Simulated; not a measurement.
Bk93+, configuration 1s1 2s2 2p1 (not the ground configuration).

Calculated with a radial shooting solver on a logarithmic mesh with Libxc functionals: Dirac Kohn-Sham, LDA (Slater exchange, Perdew-Wang correlation), spin-unpolarised, spherical densities, finite nucleus; open shells fill j = l - 1/2 first; Fermi nuclear charge, rms radius 5.82 fm (estimated from 0.836 A^(1/3) + 0.57 fm).

Energy parts (eV):
total: -262504.67
kinetic: 378480.28
electron-nucleus: -645026.54
Hartree: 5808.11
exchange-correlation: -1766.53

Orbitals (lengths in bohr, moments of r in powers of bohr; r(max) is where P^2 peaks):
orbital,occ.,eigenvalue (eV),<r>,<r^2>,r(max)
1s1/2,1,-146361.1,0.01252,0.0002217,0.007330
2s1/2,2,-37053.18,0.05001,0.003027,0.04353
2p1/2,1,-36813.55,0.03971,0.002007,0.03013
2p3/2,0,-31202.88,0.04989,0.003017,0.03930

The highest occupied level is 2p1/2 at -36814 eV. The density falls to 0.001 e/bohr^3 at r = 0.21 bohr. The electron density at the nucleus is 5.296e+06 e/bohr^3. Summed over all electrons, <r^2> = 0.008283 bohr^2, which gives a Langevin (diamagnetic) susceptibility term of -0.00656 x 10^-6 cm^3/mol.

Time and hardware: the calculation behind this took 0.02 s of wall time on one thread (processor not recorded).
